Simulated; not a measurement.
## Which is lower?

The two ends of one reaction step of CH6BClF2Si, closed shell (PBE0-D4/def2-TZVP).

A:

```
12
angstrom
B -2.3801 -0.1830 -0.6676
C 1.0697 -0.3082 -0.5857
F -2.3101 -0.7403 -1.8520
F -2.2583 1.1179 -0.5700
Si 1.3076 0.5071 1.0835
Cl -2.6394 -1.1573 0.7500
H 2.1442 1.7296 0.9492
H -0.0018 0.8964 1.6711
H 1.9849 -0.4251 2.0243
H 0.5731 0.3673 -1.2863
H 0.4761 -1.2214 -0.4975
H 2.0338 -0.5831 -1.0190
```

B:

B1  (-0.891, 0.140, -1.254)
C2  (0.244, -0.599, -2.016)
F3  (-2.143, -0.284, -1.268)
F4  (-0.679, 1.280, -0.605)
Si5  (0.417, 0.479, 2.420)
Cl6  (-0.153, -1.298, 1.541)
H7  (1.492, 1.079, 1.600)
H8  (-0.763, 1.367, 2.491)
H9  (0.916, 0.161, 3.778)
H10  (0.240, -0.274, -3.063)
H11  (0.089, -1.679, -2.018)
H12  (1.229, -0.373, -1.607)
(Å)

Computed with an electronic-structure code (basis: def2-TZVPP); correlated methods freeze the cores. B3LYP uses VWN-RPA correlation.

(1) Which structure is lower at CCSD(T), and by how much? (An estimate is asked for; the value comes from the calculation.)

The T1 diagnostic stays at or below 0.012.

Results:

(1) By the calculation: B, by 8.79 kcal/mol (electronic energy, against the other). By their contacts, A is a complex of BClF₂ ([F][B]([F])[Cl]) + CH₆Si ([CH3][SiH3]) and B is a complex of CH₃BF₂ ([CH3][B]([F])[F]) + SiH₃Cl ([SiH3][Cl]).

All methods give the same order:

```tsv
method	E(B) − E(A) (kcal/mol)
SPW92	-8.04
PBE-D4	-8.07
BLYP-D4	-9.07
r2SCAN-D4	-8.88
B97M-V	-8.68
PBE0-D4	-8.90
B3LYP-D4	-9.70
r2SCAN0-D4	-9.44
BHLYP-D4	-10.84
CAM-B3LYP-D4	-9.93
wB97X-V	-9.61
wB97M-V	-9.63
B2PLYP	-9.42
PBE-QIDH	-9.24
RPA on PBE	-8.37
HF	-11.37
MP2	-8.98
CCSD	-9.27
CCSD(T)	-8.79
```

Labels in which every atom is bracketed show which atoms are joined, not bond orders.

For scale, one of the runs: CCSD(T)/def2-TZVPP, 292 basis functions, launched by `dft run in.yaml --threads 8 --pin off --events-out ev --progress --plain --max-ram 19148MiB`. Hardware: 8 CPU threads of an Arm Neoverse V2, shared host. Wall time 3.7 min; peak host memory 9.5 GiB.
